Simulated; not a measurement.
Reactions of CH₇BSSi, SMILES `CSB[SiH3]`.

Isolated molecules relaxed with PBE0-D4/def2-TZVP; ΔE leaves out vibrations. CCSD(T)/CBS is the MP2 limit (def2-TZVPP, def2-QZVPP) plus CCSD(T) − MP2 in def2-TZVPP, frozen cores. This one scheme is used for every species. DFT in def2-TZVPP. B3LYP here is the variant with VWN-RPA as its local correlation; programs differ in this. Elements past krypton have def2 core potentials. For Ge, Mg, Sn, Te outer-core shells are correlated without core-valence functions, which leaves a few kJ/mol of doubt a bond. Scalar relativity is left out up to krypton. Each species was taken in one conformer, which may not be the lowest.

| reaction | CCSD(T)/CBS(def2) (kJ/mol) |
| --- | --- |
| `CSB[SiH3]` + `N=[CH][SnH3]` → `[SiH3]/N=[CH]\[SnH3]` + `BSC` | -42 |
| `CSB[SiH3]` → `B[SiH2]CS` | 130 |
| `CSB[SiH3]` + `[CH2]1[S][GeH2]1` → `[SiH3][GeH]1[CH2][S]1` + `BSC` | ? |
| `CSB[SiH3]` → `BS[SiH2]C` | -110 |
| `CSB[SiH3]` + `[OH][Mg][OH]` → `[OH][Mg][O][SiH3]` + `BSC` | -133 |
| `CSB[SiH3]` + H₂O → `CSBO` + SiH₄ | -116 |
| `CSB[SiH3]` → `CB([SiH3])S` | ? |
| `CSB[SiH3]` + `C=N` → `C=NB[SiH3]` + CH₃SH | -12 |
| `CSB[SiH3]` + `O[SiH2][NH][AlH2]` → `[AlH2][NH][SiH2]O[SiH3]` + `BSC` | -114 |
| `CSB[SiH3]` + H₂Te → `CSB[TeH]` + SiH₄ | ? |

(1) Fill in the missing values. (An estimate is asked.)

Largest T1 diagnostic: 0.017, for `C=NB[SiH3]`.

Results:

(1) The program gave: `CSB[SiH3]` + `[CH2]1[S][GeH2]1` → `[SiH3][GeH]1[CH2][S]1` + `BSC`: -38.7 kJ/mol; `CSB[SiH3]` → `CB([SiH3])S`: -46.9 kJ/mol; `CSB[SiH3]` + H₂Te → `CSB[TeH]` + SiH₄: -70.7 kJ/mol.

Wall times of runs on species here (3 to 13 atoms): PBE0-D4/def2-TZVPP single point (21 runs), 0.2 to 6 s each; MP2/def2-QZVPP single point (15 runs), 7.5 to 37 s each; PBE0-D4/def2-TZVP relaxation (21 runs), 0.8 s to 1.9 min each; PBE0-D4/def2-TZVP vibrational analysis (19 runs), 0.8 s to 3.8 min each. They ran on 2 to 4 threads of various AMD EPYC, Arm Neoverse and Intel Xeon processors (where recorded). Some hosts were shared, so the times are rough. The program was a development build.
